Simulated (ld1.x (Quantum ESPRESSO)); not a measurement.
## Es: excitation energies, all-electron against RRKJ

```
Element                 : Es
Generator               : ld1.x (Quantum ESPRESSO) 7.5
Type                    : norm-conserving RRKJ (Kleinman–Bylander form)
Functional              : PBE
Relativity              : fully relativistic
Frozen core             : [Xe] 4f14 5d10 6s2
Valence charge          : 19
Reference configuration : 5f11 6p6 6d0 7s0 7p0 (charge +2)
Partial waves           : 6p (bound): rc 2.00 bohr; 6d (bound, empty): rc 3.65 bohr; 5f (bound): rc 1.50 bohr; 7s (bound, empty): rc 2.85 bohr
Local potential         : the s channel
Core correction         : none
rho0                    : 0.01
```

Open shells are filled in proportion to 2j + 1 (rel_dist='average').

Energies are relative to the spin-unpolarised reference configuration 5f11 6p6 6d0 7s0 7p0; without spin polarisation the order of configurations can differ from experiment.

```json
{"valence configuration": "5f11 6p6 6d0 7s2 7p0", "charge": "0", "ΔE all-electron (eV)": "-19.182", "error AE − PS (meV)": "+9.2"}
{"valence configuration": "5f11 6p6 6d0 7s1 7p0", "charge": "+1", "ΔE all-electron (eV)": "-12.495", "error AE − PS (meV)": "+1.7"}
{"valence configuration": "5f9 6p6 6d0 7s0 7p0", "charge": "+4", "ΔE all-electron (eV)": "67.591", "error AE − PS (meV)": "-2042"}
{"valence configuration": "5f11 6p6 6d0 7s0 7p2", "charge": "0", "ΔE all-electron (eV)": "-12.383", "error AE − PS (meV)": "-549"}
{"valence configuration": "5f11 6p6 6d0 7s1.5 7p0", "charge": "+0.5", "ΔE all-electron (eV)": "-16.520", "error AE − PS (meV)": "+5.1"}
{"valence configuration": "5f11 6p6 6d0.5 7s1.5 7p0", "charge": "0", "ΔE all-electron (eV)": "-17.505", "error AE − PS (meV)": "+13"}
```

**Question.** What are ΔE and the potential's error for 5f10 6p6 6d0 7s0 7p0?

**Answer.** ΔE = 26.022 eV all-electron; the error (AE − PS) is -495 meV.

Levels in the configuration 5f11 6p6 6d0 7s0 7p2:

| level | all-electron (eV) | pseudo (eV) |
| --- | --- | --- |
| 5f j=5/2 | -8.762 | -9.365 |
| 5f j=7/2 | -6.975 | -7.575 |
| 6p j=1/2 | -38.664 | -39.270 |
| 6p j=3/2 | -24.852 | -25.435 |
| 7p j=1/2 | -2.850 | -2.578 |
| 7p j=3/2 | -2.061 | -2.103 |

These tests converged, but a pseudo level misses the all-electron one widely, so the file describes the atom poorly there or has found another state: 5f9 6p6 6d0 7s0 7p0: empty 7p by 3.0 eV. ld1.x printed “convergence not achieved” for 2 of the counted tests; their residual had stalled under 1e-8, short of the target of 1e-14.

The run behind this took 3.3 s (wall time) on one thread (processor not recorded).
